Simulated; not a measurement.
Ac IV, configuration [Xe] 4f14 5d9 6s2 6p6 7s1 (not the ground configuration). All-electron calculation, scalar-relativistic Kohn-Sham, BLYP, spin-polarised, spherical densities, finite nucleus; open shells are filled with parallel spins first (spin-orbit coupling, left out, can overturn this in heavy ions); Fermi nuclear charge, rms radius 5.6697 fm. Program: a radial shooting solver on a logarithmic mesh with Libxc functionals.

Local quantities along the radius. ELF = 1/(1 + alpha^2) is the electron localisation function; alpha = (tau - tau_W)/tau_unif compares the Pauli kinetic energy density with that of the uniform gas (summed over spins). tau is taken from the large components.

```
   r/bohr * ELF (the largest magnitude, 1, reaches the edge; | marks zero)
0.0005625 |                                                      *
0.0006548 |                                                      *
0.0007684 |                                                      *
0.0008945 |                                                      *
  0.00105 |                                                      *
 0.001222 |                                                      *
 0.001434 |                                                      *
  0.00167 |                                                      *
 0.001959 |                                                      *
 0.002281 |                                                      *
 0.002677 |                                                      *
 0.003116 |                                                      *
 0.003657 |                                                      *
 0.004257 |                                                      *
 0.004996 |                                                      *
 0.005816 |                                                     *
 0.006825 |                                                     *
 0.007945 |                                                    *
 0.009324 |                                                 *
  0.01085 |                                             *
  0.01274 |                                     *
  0.01483 |                            *
   0.0174 |                    *
  0.02026 |                 *
  0.02377 |                    *
  0.02768 |                          *
  0.03248 |                                 *
  0.03781 |                                       *
  0.04437 |                                        *
  0.05165 |                                     *
  0.06062 |                            *
  0.07057 |                    *
  0.08281 |                   *
   0.0964 |                         *
   0.1131 |                                  *
   0.1317 |                                      *
   0.1546 |                                  *
   0.1799 |                       *
   0.2111 |               *
   0.2458 |                      *
   0.2885 |                                  *
   0.3358 |                                      *
   0.3941 |                                   *
   0.4588 |                         *
   0.5384 |                 *
   0.6268 |                     *
   0.7355 |                                *
   0.8562 |                                  *
    1.005 |                          *
     1.17 |                   *
    1.373 |                     *
    1.598 |                               *
    1.875 |                                     *
    2.183 |                                *
    2.562 |                     *
    2.983 |                *
      3.5 |                        *
    4.075 |                                      *
    4.782 |                                                *
    5.567 |                                                   *
    6.533 |                                                    *
    7.605 |                                                     *
```

On this mesh the ELF has minima near r = 0.020, 0.083, 0.21, 0.54, 1.2, 3.0 bohr, which separate the shells, and maxima near 0.044 (0.74), 0.13 (0.71), 0.34 (0.72), 0.86 (0.63), 1.9 (0.68).

Cost: the run behind this took 0.43 s of wall time on one thread of Arm Neoverse N1. The host was shared with other jobs.
